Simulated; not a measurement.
Au I, configuration [Xe] 4f14 5d10 6s1 (the NIST ground configuration).

Method: scalar-relativistic Kohn-Sham, XLYP, spin-polarised, spherical densities, finite nucleus; open shells are filled with parallel spins first (spin-orbit coupling, left out, can overturn this in heavy ions); Fermi nuclear charge, rms radius 5.4371 fm; computed with a radial shooting solver on a logarithmic mesh with Libxc functionals.

Energy parts (eV):
total: -517279.53
kinetic: 578466.13
electron-nucleus: -1286799.84
Hartree: 200965.89
exchange-correlation: -9911.70

Orbitals (lengths in bohr, moments of r in powers of bohr; <r^-3> diverges for s and p1/2):
\begin{tabular}{lrrr}
orbital & occ. & eigenvalue (eV) & <r^-3> \\ \hline
1s up & 1 & -80754.21 & - \\
1s down & 1 & -80754.20 & - \\
2s up & 1 & -14249.31 & - \\
2s down & 1 & -14249.31 & - \\
2p up & 3 & -12323.00 & 25490 \\
2p down & 3 & -12323.00 & 25490 \\
3s up & 1 & -3363.036 & - \\
3s down & 1 & -3363.028 & - \\
3p up & 3 & -2804.027 & 5830 \\
3p down & 3 & -2804.020 & 5830 \\
3d up & 5 & -2205.668 & 724.2 \\
3d down & 5 & -2205.663 & 724.2 \\
4s up & 1 & -729.6292 & - \\
4s down & 1 & -729.6181 & - \\
4p up & 3 & -546.2553 & 1403 \\
4p down & 3 & -546.2421 & 1403 \\
4d up & 5 & -325.7866 & 152.4 \\
4d down & 5 & -325.7708 & 152.4 \\
5s up & 1 & -108.2935 & - \\
5s down & 1 & -108.2777 & - \\
4f up & 7 & -81.0451 & 29.38 \\
4f down & 7 & -81.0275 & 29.38 \\
5p up & 3 & -59.7213 & 236.5 \\
5p down & 3 & -59.6878 & 236.8 \\
5d up & 5 & -6.8834 & 12.83 \\
5d down & 5 & -6.6468 & 13.06 \\
6s up & 1 & -6.0232 & - \\
6s down & 0 & -5.5313 & - \\
\end{tabular}

The highest occupied level is 6s up at -6.023 eV. The spin density at the nucleus is 127.2 e/bohr^3 (1s 0.4, 2s 0.2, 3s 0.0, 4s -0.1, 5s 0.1, 6s 126.5). The electron density at the nucleus is 2.303e+06 e/bohr^3 (large components only).

The run behind this needed 0.36 s of wall time on one thread (processor not recorded).
